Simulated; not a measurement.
Ligand-field states of fac-Cr(formylacetonate)3 (C12H15CrO6) at its PBE-D4/def2-SVP geometry (relaxed as a quartet).

Cartesian coordinates in Å:
```
Cr -0.579 0.034 -0.276
O -2.253 -0.655 0.486
C -2.403 -1.814 0.997
C -1.431 -2.816 1.151
C -0.086 -2.665 0.736
C 0.906 -3.784 0.952
O 0.385 -1.618 0.171
H -3.432 -2.040 1.365
H -1.738 -3.760 1.623
H 1.334 -4.088 -0.025
H 0.455 -4.665 1.445
H 1.751 -3.410 1.566
O -1.514 1.683 -0.787
C -1.652 2.708 -0.040
C -1.160 2.894 1.262
C -0.410 1.914 1.957
C 0.093 2.193 3.354
O -0.110 0.763 1.487
H -2.237 3.546 -0.489
H -1.371 3.851 1.758
H -0.331 1.443 4.053
H -0.165 3.209 3.705
H 1.194 2.062 3.378
O -1.069 -0.756 -2.005
C -0.390 -0.647 -3.079
C 0.835 0.017 -3.256
C 1.510 0.695 -2.211
C 2.831 1.378 -2.478
O 1.081 0.784 -1.009
H -0.835 -1.143 -3.974
H 1.284 0.006 -4.258
H 2.741 2.457 -2.237
H 3.167 1.262 -3.525
H 3.601 0.963 -1.796
```

CASSCF(3,5) on the Cr 3d shell in def2-SVP, averaged with equal weights over 10 quartets and 12 doublets, then SC-NEVPT2; no spin–orbit coupling. The space holds no ligand orbitals and no second d shell, so covalent complexes are described poorly.

(1) Estimate the states' energies above the lowest.

Answers

(1) 
```tsv
state	CASSCF (eV)	NEVPT2 (eV)
quartet 1	0.00	0.00
quartet 2	2.09	2.38
quartet 3	2.12	2.43
quartet 4	2.12	2.43
quartet 5	3.20	3.43
quartet 6	3.20	3.44
quartet 7	3.28	3.51
quartet 8	4.90	5.11
quartet 9	5.11	5.38
quartet 10	5.11	5.38
doublet 1	2.40	2.21
doublet 2	2.40	2.21
doublet 3	2.50	2.30
doublet 4	2.53	2.34
doublet 5	2.53	2.34
doublet 6	3.47	3.24
doublet 7	3.47	3.24
doublet 8	3.53	3.32
doublet 9	4.09	4.22
doublet 10	4.40	4.51
doublet 11	4.45	4.57
doublet 12	4.45	4.57
```
The lowest NEVPT2 state is a quartet. Hardware: 2 threads of AMD EPYC 7R13 on a shared host and a share (18 GiB) of an NVIDIA H100 80GB HBM3. Wall time 14 min, peak host memory 3.8 GiB.
